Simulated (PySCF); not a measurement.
Isomers of C8H11NSi, mass 149.066 u with the commonest isotopes. Method: PBE0/pcSseg-1 in PySCF (dipole) on a GFN2-xTB geometry, gas phase. One conformer each, none proved a minimum here; rigid rotors.

Question: Order these by dipole moment, largest first.
A. `[CH:1]#[C:2][CH2:3][Si@H:4]1[CH2:5][C@H:6]([CH2:7][C:8]#[N:9])[CH2:10]1` with C2–C3–Si4–C5 -45°, C5–C6–C7–C8 -176°, C3–Si4–C5–C6 123°, Si4–C5–C6–C7 107°, C5–C6–C10–Si4 11°, C3–Si4–C10–C6 -122°
B. `[CH:1]#[C:2][CH2:3][Si@@H:4]1[CH2:5][C@H:6]([C:7]#[N:8])[C@@H:9]1[CH3:10]` with C2–C3–Si4–C5 164°, C3–Si4–C5–C6 -126°, Si4–C5–C6–C7 136°, C5–C6–C9–C10 105°, C3–Si4–C9–C6 125°
C. `[CH:1]#[C:2][CH2:3][CH2:4][Si@H:5]1[CH2:6][C@H:7]([C:8]#[N:9])[CH2:10]1` with C2–C3–C4–Si5 61°, C3–C4–Si5–C6 -174°
D. `[CH3:1]/[CH:2]=[C:3](\[SiH3:4])[c:5]1[cH:6][cH:7][cH:8][cH:9][n:10]1` with C2–C3–C5–C6 -5°
E. `C/N=C/C#CC1=C[SiH2][C@H]1C`
F. `[CH2:1]=[CH:2][CH2:3]/[CH:4]=[CH:5]/[C:6]([C:7]#[N:8])=[CH:9]\[SiH3:10]` with C1–C2–C3–C4 -123°, C2–C3–C4–C5 117°, C4–C5–C6–C7 2°

Answer: C (5.08 D), A (4.32 D), B (3.86 D), F (3.59 D), D (3.10 D), E (0.98 D).

Question: Order these by rotational constant B, largest first.
A. `[CH:1]#[C:2][CH2:3][Si@@H:4]1[CH2:5][C@H:6]([C:7]#[N:8])[C@@H:9]1[CH3:10]` with C2–C3–Si4–C5 164°, C3–Si4–C5–C6 -126°, Si4–C5–C6–C7 136°, C5–C6–C9–C10 105°, C3–Si4–C9–C6 125°
B. `C/N=C/C#CC1=C[SiH2][C@H]1C`
C. `[CH2:1]=[CH:2][CH2:3]/[CH:4]=[CH:5]/[C:6]([C:7]#[N:8])=[CH:9]\[SiH3:10]` with C1–C2–C3–C4 -123°, C2–C3–C4–C5 117°, C4–C5–C6–C7 2°
D. `[CH3:1]/[CH:2]=[C:3](\[SiH3:4])[c:5]1[cH:6][cH:7][cH:8][cH:9][n:10]1` with C2–C3–C5–C6 -5°
E. `[CH:1]#[C:2][CH2:3][CH2:4][Si@H:5]1[CH2:6][C@H:7]([C:8]#[N:9])[CH2:10]1` with C2–C3–C4–Si5 61°, C3–C4–Si5–C6 -174°

Answer: D (798.0 MHz), A (642.5 MHz), E (598.4 MHz), C (558.2 MHz), B (395.5 MHz).

Question: Order these by radius of gyration √(Σ m r²/M), smallest first.
A. `[CH:1]#[C:2][CH2:3][CH2:4][Si@H:5]1[CH2:6][C@H:7]([C:8]#[N:9])[CH2:10]1` with C2–C3–C4–Si5 61°, C3–C4–Si5–C6 -174°
B. `[N:1]#[C:2][CH2:3][C:4]1=[CH:5][SiH2:6][C@H:7]2[CH2:8][C@@H:9]1[CH2:10]2` with C2–C3–C4–C5 119°
C. `[CH2:1]=[CH:2][CH2:3]/[CH:4]=[CH:5]/[C:6]([C:7]#[N:8])=[CH:9]\[SiH3:10]` with C1–C2–C3–C4 -123°, C2–C3–C4–C5 117°, C4–C5–C6–C7 2°
D. `[CH:1]#[C:2][CH2:3][Si@H:4]1[CH2:5][C@H:6]([CH2:7][C:8]#[N:9])[CH2:10]1` with C2–C3–Si4–C5 -45°, C5–C6–C7–C8 -176°, C3–Si4–C5–C6 123°, Si4–C5–C6–C7 107°, C5–C6–C10–Si4 11°, C3–Si4–C10–C6 -122°
E. `C/N=C/C#CC1=C[SiH2][C@H]1C`
F. `[CH:1]#[C:2][CH2:3][Si@@H:4]1[CH2:5][C@H:6]([C:7]#[N:8])[C@@H:9]1[CH3:10]` with C2–C3–Si4–C5 164°, C3–Si4–C5–C6 -126°, Si4–C5–C6–C7 136°, C5–C6–C9–C10 105°, C3–Si4–C9–C6 125°
G. `[CH3:1]/[CH:2]=[C:3](\[SiH3:4])[c:5]1[cH:6][cH:7][cH:8][cH:9][n:10]1` with C2–C3–C5–C6 -5°

Answer: B (2.283 Å), G (2.403 Å), F (2.503 Å), A (2.606 Å), D (2.642 Å), C (2.876 Å), E (3.066 Å).

```tsv
SMILES	point group	Ia (u·Å²)	Ib (u·Å²)	Ic (u·Å²)	κ	μa (D)	μb (D)	μc (D)
C=CC/C=C/C(C#N)=C\[SiH3]	C1	364.68	905.34	1196.41	-0.72	0.68	3.47	0.62
C#CC[Si@H]1C[C@H](CC#N)C1	C1	199.60	913.90	967.76	-0.97	3.28	2.33	1.57
C/C=C(\[SiH3])c1ccccn1	near Cs	232.26	633.28	855.81	-0.74	1.66	2.62	0.00
C#CCC[Si@H]1C[C@H](C#N)C1	C1	205.76	844.58	973.80	-0.92	4.25	1.88	2.03
N#CCC1=C[SiH2][C@H]2C[C@@H]1C2	C1	224.23	623.92	705.43	-0.88	2.45	0.80	2.39
C#CC[Si@@H]1C[C@H](C#N)[C@@H]1C	C1	204.22	786.62	876.73	-0.93	3.11	1.80	1.40
C/N=C/C#CC1=C[SiH2][C@H]1C	C1	139.50	1277.71	1385.30	-0.98	0.33	0.87	0.32
```

Time and hardware: 7 timed runs behind this (PBE0/pcSseg-1 NMR shielding; inputs of 21 atoms) took 62 s to 3.4 min of wall time each (median 90 s), on one thread of various Arm Neoverse and Intel Xeon processors. The hosts were shared, so the times are rough.
